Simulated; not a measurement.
H I, 1 electrons, occupied as 1s1 (the NIST ground configuration).

Calculated with a radial shooting solver on a logarithmic mesh with Libxc functionals: Dirac Kohn-Sham, PW91, spin-unpolarised, spherical densities, point nucleus.

Energy parts (eV):
| part | energy |
|---|---|
| total | -12.525 |
| kinetic | 12.211 |
| electron-nucleus | -25.746 |
| Hartree | 7.897 |
| exchange-correlation | -6.887 |

Orbitals (lengths in bohr, moments of r in powers of bohr):
| orbital | occ. | eigenvalue (eV) | <r^2> |
|---|---|---|---|
| 1s1/2 | 1 | -6.5453 | 3.666 |

The highest occupied level is 1s1/2 at -6.545 eV. For comparison, the ionisation energy in NIST's Atomic Spectra Database is 13.598 eV (theoretical). In exact Kohn-Sham theory the highest level is minus the ionisation energy, but local and semilocal functionals leave it too shallow, through self-interaction and a potential that decays too fast; potentials with the right tail come closer. Summed over all electrons, <r^2> = 3.666 bohr^2, which gives a Langevin (diamagnetic) susceptibility term of -2.9 x 10^-6 cm^3/mol.

Beside tabulated values, note that spin-unpolarised runs miss the spin-polarisation part of the exchange energy of open shells.

The calculation behind this took 0.02 s of wall time on one thread (processor not recorded).
